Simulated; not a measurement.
Method: PBE-D3(BJ)/def2-SVP. All species are isolated molecules in the gas phase. One relaxed conformer stands for a flexible species; it need not be the lowest.

Reference species: cubic cage (HSiO1.5)7(vinylSiO1.5) (neutral, multiplicity 1).

```
Property         Result
-------------  --------
HOMO           -7.02 eV
HOMO–LUMO gap   5.38 eV
LUMO           -1.64 eV
```

Changed species: cubic cage (HSiO1.5)7(n-butylSiO1.5) (Y = n-butyl; the reference has Y = vinyl).

**Question.** Predict the effect on the HOMO, HOMO–LUMO gap and LUMO.

**Answer.** the HOMO drops by 0.07 eV, to -7.09 eV; the HOMO–LUMO gap increases by 1.42 eV, to 6.80 eV; the LUMO rises by 1.35 eV, to -0.29 eV.
